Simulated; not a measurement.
Results of a calculation; reference values are marked as such.
All-electron atom: the cobalt ion Co11+ in [Ne] 3s1.5 3p4 4p0.5 (fractional occupations, a model configuration). Code: a radial shooting solver on a logarithmic mesh with Libxc functionals. Model: scalar-relativistic Kohn-Sham, PBE, spin-polarised, spherical densities, finite nucleus; open shells are filled with parallel spins first; Fermi nuclear charge, rms radius 3.7875 fm.

Unscreened Slater integrals over Kohn-Sham orbitals (eV). They are taken over the spin-up orbitals. Empty in this configuration: 3d.

F0(4p,4p): 16.928
F2(4p,4p): 8.8678
F0(4p,3p): 21.102
F2(4p,3p): 6.5679
G0(4p,3p): 1.7403
G2(4p,3p): 2.1403
F0(4p,3s): 21.074
G1(4p,3s): 1.9044
F0(4p,2p): 24.324
F2(4p,2p): 3.1564
G0(4p,2p): 1.1466
G2(4p,2p): 1.3087
F0(4p,3d): 21.286
F2(4p,3d): 6.3441
G1(4p,3d): 2.0637
G3(4p,3d): 2.0947
F0(3p,3p): 35.941
F2(3p,3p): 18.273
F0(3p,3s): 35.885
G1(3p,3s): 23.773
F0(3p,2p): 47.958
F2(3p,2p): 10.999
G0(3p,2p): 4.4279
G2(3p,2p): 4.7227
F0(3p,3d): 36.727
F2(3p,3d): 18.108
G1(3p,3d): 20.812
G3(3p,3d): 13.491
F0(3s,3s): 35.884
F0(3s,2p): 47.207
G1(3s,2p): 4.4717
F0(3s,3d): 36.707
G2(3s,3d): 16.076
F0(2p,2p): 111.13
F2(2p,2p): 52.443
F0(2p,3d): 49.347
F2(2p,3d): 12.601
G1(2p,3d): 10.635
G3(2p,3d): 6.0815
F0(3d,3d): 38.146
F2(3d,3d): 19.399
F4(3d,3d): 12.475

Derived for the open shells (J is the average intra-shell exchange parameter used in DFT+U). 3p: J = F2/5 = 3.655 eV; in LS coupling 1D lies 6 F2/25 = 4.386 eV above 3P. 4p: J = F2/5 = 1.774 eV.

Run time: the calculation behind this needed 0.11 s of wall time on one thread (processor not recorded).
